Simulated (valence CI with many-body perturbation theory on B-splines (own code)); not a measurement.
Fl CII: key properties

Level of theory: relativistic CI+MBPT: three valence electrons over a frozen Dirac-Fock core [Ne], a basis of 11 s, 11 p, 9 d, 7 f, 5 g, 2 h, 1 i functions for each j, with the one-electron correlation potential Σ1 (screened to all orders), the two-electron term Σ2, the three-electron term Σ3, Breit, model QED; selected single and double excitations, second order for the rest (own B-spline code, finite nucleus).

No measured spectrum was set against this ion. As an estimate, large intervals hold to a few tenths of a per cent, small ones and those within an open d or f shell to about a per cent. The start configuration was taken from a lighter ion of the sequence.

Levels are named by their leading jj configuration (3d3/2^4 stands for four electrons in 3d with j = 3/2), which in mixed levels can hold well under half, so a name can repeat and another be missing.

Rates and lifetimes use the calculated energies. Strong lines usually hold to 10 to 20 %, long lifetimes can be off by a factor of two.

(1) What is the ground level?

(2) Among levels below 8698.9 eV, which E1 lines absorb most strongly from the ground level?

(3) What is the ionisation energy?

(4) How well does LS coupling describe the low levels?

(5) What are the static dipole polarisabilities of the lowest levels?

(6) Where does the other parity begin?

## Answers

(1) (3s^2 3p1/2) J=1/2, composition 100 % 3s²3p ²P°, g = 0.610.

(2) to (3s^2 3d3/2) J=3/2 at 0.3284 nm, f = 1.14; to (3s 3p1/2 3p3/2) J=1/2 at 0.3340 nm, f = 0.413; to (3s 3p1/2 3p3/2) J=3/2 at 0.3364 nm, f = 0.126.

(3) 20617 eV.

(4) Among the lowest 20 levels the leading LS term, summed over configurations, holds 60 % on average. For single configurations the figures are 56 % in LS and 93 % in jj coupling. Terms mix most in the J = 5/2 level at 5011.1 eV, where the leading one holds 38 %.

(5) (3s^2 3p1/2) J=1/2 0.000242 bohr³, of which the core gives 5.73e-06.

(6) At (3s 3p1/2^2) J=1/2, 329.8 eV.

Run time: the calculation behind this took 1.7 min (wall time) on one thread of Arm Neoverse V1. The host was shared with other jobs.
